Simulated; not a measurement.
Dispersion coefficients C6 (hartree bohr^6) between ground-configuration atoms and ions, from the Casimir-Polder integral (3/pi) of alpha_A(iw) alpha_B(iw). Method: scalar-relativistic Kohn-Sham, LB94 model potential, spin-polarised, spherical densities, finite nucleus; open shells are filled with parallel spins first (spin-orbit coupling, left out, can overturn this in heavy ions); Fermi nuclear charge, rms radius of each element as measured or else 0.836 A^(1/3) + 0.57 fm; computed with a radial shooting solver on a logarithmic mesh with Libxc functionals. Response by self-consistent Sternheimer equations with the Hartree and adiabatic LDA kernel, the relativistic mass of each level held fixed and spin-orbit coupling left out. For heavy and open-shell atoms this level of theory can miss by tens of per cent.

\begin{tabular}{lrrrrrrr}
C6 & Fr+ & Ho+ & Br3+ & Au3+ & Pa & Sb+ & Eu3+ \\ \hline
Fr+ & 203.5 &  &  &  &  &  &  \\
Ho+ & 247.0 & 370.8 &  &  &  &  &  \\
Br3+ & 65.71 & 76.86 & 21.42 &  &  &  &  \\
Au3+ & 79.98 & 88.73 & 26.55 & 34.44 &  &  &  \\
Pa & 541.6 & 846.6 & 166.7 & 188.0 & 1949 &  &  \\
Sb+ & 190.3 & 247.8 & 60.50 & 71.71 & 552.6 & 182.9 &  \\
Eu3+ & 79.76 & 88.64 & 26.44 & 34.13 & 188.2 & 71.61 & 33.85 \\
\end{tabular}

Static polarisabilities (bohr^3): Fr+ ([Rn]) 19.90, Ho+ ([Xe] 4f11 6s1) 49.66, Br3+ ([Ar] 3d10 4s2 4p2) 5.735, Au3+ ([Xe] 4f14 5d8) 5.906, Pa ([Rn] 5f2 6d1 7s2) 121.9, Sb+ ([Kr] 4d10 5s2 5p2) 23.02, Eu3+ ([Xe] 4f6) 5.931. The combination rule 2 Ca Cb / ((alpha_b/alpha_a) Ca + (alpha_a/alpha_b) Cb) gives 189.2 for Sb+-Fr+, against 190.3 from the integral.

Timing: 7 timed runs behind this needed 1.6 to 4.5 s of wall time each (median 3.2 s), on one thread (processor not recorded).
